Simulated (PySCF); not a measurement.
Geometry:
```
atom   x (Å)   y (Å)   z (Å)
 Nb1   0.062  -0.455   0.540
  C2  -0.157  -0.277   2.413
  H3  -0.717  -0.595   3.299
  H4   0.638   0.477   2.607
  C5   2.165  -0.600   0.164
 Si6   3.148   0.992   0.267
  H7   2.568  -1.306   0.916
  H8   2.294  -1.044  -0.842
  H9   2.815   1.891  -0.880
 H10   2.833   1.720   1.538
 H11   4.627   0.747   0.247
 C12  -0.367   1.511  -0.167
Si13  -2.161   1.571   0.393
 H14   0.178   2.358   0.279
 H15  -0.260   1.540  -1.267
 H16  -2.612   0.147   0.620
 H17  -2.308   2.314   1.676
 H18  -3.087   2.128  -0.642
 C19  -0.988  -2.024  -0.475
Si20  -1.548  -1.590  -2.210
 H21  -0.291  -2.886  -0.518
 H22  -1.860  -2.323   0.138
 H23  -2.530  -0.461  -2.175
 H24  -0.370  -1.137  -3.020
 H25  -2.185  -2.737  -2.929
```

Geometry: PBE0-D3(BJ)/def2-SVP; GIAO absolute shieldings from PySCF 2.14.0 with density-fitted response routines, gas phase, scalar relativity only through the core potential, averaged over equivalent atoms.

At B3LYP/pcSseg-1 (def2-TZVP on Nb) (265 basis functions, 2.4 min wall time on 1 thread of an Arm Neoverse N1, shared host):
```csv
atoms,σ (ppm)
C2,-56.5
C5/C12/C19,125.8
H3/H4,21.82
H9/H10/H11/H16/H17/H18/H23/H24/H25,27.45
H7/H8/H14/H15/H21/H22,29.43
Si6/Si13/Si20,419.3
```

Task: Estimate the result of repeating the calculation with PBE0/pcSseg-1 (def2-TZVP on Nb).

Result: 
```
                             atoms  σ at PBE0/pcSseg-1 (def2-TZVP on Nb)  change
                                C2                                 -51.9    +4.6
                        C5/C12/C19                                 132.9    +7.1
                             H3/H4                                 21.46   -0.36
H9/H10/H11/H16/H17/H18/H23/H24/H25                                 27.25   -0.20
             H7/H8/H14/H15/H21/H22                                 29.30   -0.13
                     Si6/Si13/Si20                                 432.6   +13.3
```

The largest change is at Si6/Si13/Si20 (silicon bonded to C, 3 H). Cost: 265 basis functions, 3.1 min wall time on 1 thread of an Arm Neoverse N1, shared host.

Nb is described by an effective core potential, so it has no shielding of its own here; spin–orbit effects on the atoms bonded to it, which can be large, are absent, and the values of these neighbours are rough. The averaged H atoms aren't alike in the static structure (σ from 20 to 23 ppm); the average presumes fast exchange among these sites.
